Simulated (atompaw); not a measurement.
PBE PAW (atompaw) dataset for S, non-relativistic all-electron reference.

```
Element                 : sulfur (S)
Generator               : atompaw 4.2.0.5
Type                    : PAW
Functional              : PBE
Relativity              : non-relativistic
Frozen core             : [Ne]
Valence charge          : 6
Reference configuration : 3s2 3p4
Partial waves           : 3s (bound): rc 1.70 bohr; 3s channel at 2.9 Ry: rc 1.75 bohr; 3p (bound): rc 1.75 bohr; 3p channel at 0.25 Ry: rc 1.75 bohr; 3d channel at 0.1 Ry: rc 1.75 bohr
Local potential         : troulliermartins scheme with l = 3 at 0 Ry, radius 1.45 bohr
Core correction         : smooth core density matched at 0.95 bohr
Augmentation charge     : sinc compensation charge, radius 1.60 bohr; PAW radius 1.75 bohr; waves and projectors: custom polynom2 7 10 vanderbiltortho
```

All-electron outer shells of the reference configuration (PBE, non-relativistic, ld1.x):

```json
{"shell": "2p", "level (eV)": "-156.49", "outermost node (bohr)": "–", "outermost maximum (bohr)": "0.33"}
{"shell": "3s", "level (eV)": "-17.14", "outermost node (bohr)": "0.60", "outermost maximum (bohr)": "1.42"}
{"shell": "3p", "level (eV)": "-7.02", "outermost node (bohr)": "0.58", "outermost maximum (bohr)": "1.61"}
```

**Question.** Does the generator finish with these settings?

**Answer.** No. atompaw 4.2.0.5 stopped with "atompaw: The overlap operator has at least one negative eigenvalue!": the overlap operator built from these waves and projectors is not positive definite.

Run time: the atompaw run behind this lasted 0.24 s of wall time on one thread (processor not recorded).
